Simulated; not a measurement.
Input (HF/def2-QZVPP):
A basis named .json is the Basis Set Exchange file of that set.

Input:
```yaml
crystal:
  periodic: [false, false, false]
  atoms:
    - {symbol: O, position_ang: [-1.15161499, -0.07022744, 0.13970715]}
    - {symbol: H, position_ang: [-0.08967288, -0.05079669, -0.00592283]}
    - {symbol: H, position_ang: [-1.49646346, 0.62980952, 0.72351125]}
    - {symbol: H, position_ang: [-1.54047564, -0.93729943, 0.35255106]}
    - {symbol: O, position_ang: [1.31227691, 0.15945957, -0.17069134]}
    - {symbol: H, position_ang: [1.84131658, -0.35557039, -0.82226602]}
basis:
  gaussian:
    orbitals: def2-QZVPP.json
hamiltonian:
  xc: hf
total_charge: 1
magnetization: {spin_polarized: true, initial_magnetization: 1}
```

Output:

```
Functional definition: HF
integrals: 0.07 GiB planned
718 factors; their error is unknown
mean field: 0.75 GiB planned
mean field evaluation 1: about -4126.2947 eV, gradient 3.9e1 eV
mean field evaluation 2: about -4129.5296 eV, gradient 2.1e1 eV
mean field evaluation 4: about -4130.7162 eV, gradient 8.2e-1 eV
mean field evaluation 8: about -4130.7201 eV, gradient 1.2e-1 eV
mean field evaluation 16: about -4126.3146 eV, gradient 3.8e1 eV
mean field evaluation 32: about -4130.1896 eV, gradient 4.5e-1 eV
mean field evaluation 64: about -4130.7196 eV, gradient 2.6e-1 eV
mean field -4130.73818414 eV, -151.8018283521 hartree, gradient 1.6e-5 eV, S^2 0.757544; 2 other end points of the search recorded, 0 dependent functions left out
reference -4130.73818414 eV, -151.8018283521 hartree; 10, 9 occupied and 224, 225 virtual orbitals, 718 factors
Total energy: -4130.73818414 eV, -151.8018283521 hartree
```
